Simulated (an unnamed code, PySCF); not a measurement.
System: CaCl₂, charge 0, multiplicity 3. 
Coordinates optimised at B3LYP-D3(BJ)/def2-TZVP (unnamed code):
```
Ca
Cl 1 2.6455
Cl 1 2.6455 2 60.89
```
Charge 0, spin multiplicity 3.

Total electronic energies in hartree. Conventions: valence correlation only, UHF/UKS for unpaired electrons, spin-orbit terms neglected. Frozen are the shells of the preceding noble gas and the d and f shells that filled before the atom's block. The outer core of K, Ca and their heavier congeners is not correlated, a term that matters for these elements. Non-relativistic. Basis-set limits of correlation are two-point, X^-3; Hartree-Fock from the larger set. The bracket is a focal-point correction in the basis named.

```csv
level,program,energy (Eh)
HF/6-31G*,unnamed code,-1595.73715
SVWN5/def2-TZVPD,unnamed code,-1593.25685
revPBE-D4/def2-TZVPD,unnamed code + dftd4,-1597.79038
BP86-D4/def2-TZVPD,PySCF + dftd4,-1598.21656
PBE0-D4/def2-TZVP,unnamed code + dftd4,-1597.57304
PBE0/def2-QZVPP,unnamed code,-1597.61462
HSE06/def2-TZVPD,unnamed code,-1597.54828
CAM-B3LYP-D4/def2-TZVPD,unnamed code + dftd4,-1598.11115
CAM-B3LYP/def2-TZVPD,unnamed code,-1598.10828
LC-wPBE-D4/def2-TZVPD,unnamed code + dftd4,-1597.63943
B2GP-PLYP-D4/def2-TZVPD,unnamed code + dftd4,-1597.41924
MP2/def2-TZVPP,unnamed code,-1596.22398
SCS-MP2/6-31G*,unnamed code,-1595.99103
"RI-MP2/CBS(def2-TZVPP,def2-QZVPP)+[CCSD(T)-MP2]/def2-SVP",unnamed code,-1596.3709
"RI-MP2/CBS(def2-TZVPPD,def2-QZVPPD)+[CCSD(T)-MP2]/def2-TZVPPD",unnamed code,-1596.3911
```

Totals of different functionals don't rank their quality; only differences between species are comparable.
